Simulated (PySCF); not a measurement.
A PySCF script (with the pyscf-properties extension) for the NMR shieldings of SMILES COC(=O)C#[C][GeH2][CH2]Cl, C₅H₇ClGeO₂, on a GFN2-xTB geometry:

```python
import basis_set_exchange as bse
import numpy as np
from pyscf import gto, dft
from pyscf.prop import nmr

atoms = """
C    -3.651621   -0.856686    1.147595
O    -2.306930   -0.934845    0.700620
C    -1.869264    0.106578   -0.014651
O    -2.528633    1.072827   -0.298036
C    -0.491027   -0.076912   -0.408810
C     0.657368   -0.159078   -0.774483
Ge    2.487789   -0.227387   -1.273631
C     3.414879    1.104667   -0.142311
Cl    3.206936    0.540947    1.533888
H    -4.320773   -0.653672    0.308630
H    -3.760371   -0.058241    1.885022
H    -3.878730   -1.820741    1.594986
H     2.999012   -1.602433   -0.988628
H     2.581484    0.099928   -2.736188
H     2.969844    2.095197   -0.211351
H     4.482437    1.181246   -0.334063
"""
names = dict.fromkeys(["C", "O", "Ge", "Cl", "H"], "pcSseg-1")
basis = {el: gto.basis.parse(bse.get_basis(n, elements=[el], fmt="nwchem")) for el, n in names.items()}
mol = gto.M(atom=atoms, basis=basis, charge=0, verbose=0)
mf = dft.RKS(mol, xc="PBE0")
mf.grids.level = 2
mf.grids.alignment = dft.numint.BLKSIZE   # the property module wants whole blocks of grid points
mf.conv_tol = 1e-9
mf.kernel()

calc = nmr.RKS(mf)   # GIAO
C = mf.mo_coeff
Co = C[:, mf.mo_occ > 0]
resp = mf.gen_response(singlet=True, hermi=2)
def vind(x):   # induced exchange potential for any number of trial vectors
    d = np.einsum("pi,xij,qj->xpq", C, 2 * x.reshape(-1, C.shape[1], Co.shape[1]), Co, optimize=True)
    return np.einsum("xpq,pi,qj->xij", resp(d - d.transpose(0, 2, 1)), C, Co, optimize=True).ravel()
mo1, _ = nmr.rhf.solve_mo1(calc, with_cphf=vind)
sigma = calc.kernel(mo1)
for i, s in enumerate(sigma):   # ppm
    print("%2d %-2s %9.2f" % (i, mol.atom_pure_symbol(i), np.trace(s) / 3))
```

Task: What are the results?

Result: 
```
 0 C     133.18
 1 O     134.93
 2 C      27.43
 3 O    -122.39
 4 C      81.34
 5 C      95.18
 6 Ge   1505.25
 7 C     154.18
 8 Cl    905.17
 9 H      27.56
10 H      27.90
11 H      27.91
12 H      27.43
13 H      27.10
14 H      28.33
15 H      28.52
```

These numbers come from an equivalent density-fitted implementation of the same equations, which agrees with the script to about 0.01 ppm for H and up to a few tenths of a ppm for heavy atoms, so last digits may differ.

Relativistic effects, spin–orbit coupling among them, are left out; they matter for Ge and for the light atoms bonded to it.

Size and cost of the density-fitted run: 219 basis functions, 88 s wall time on 1 thread of an Arm Neoverse N1, shared host; peak memory 0.93 GiB.
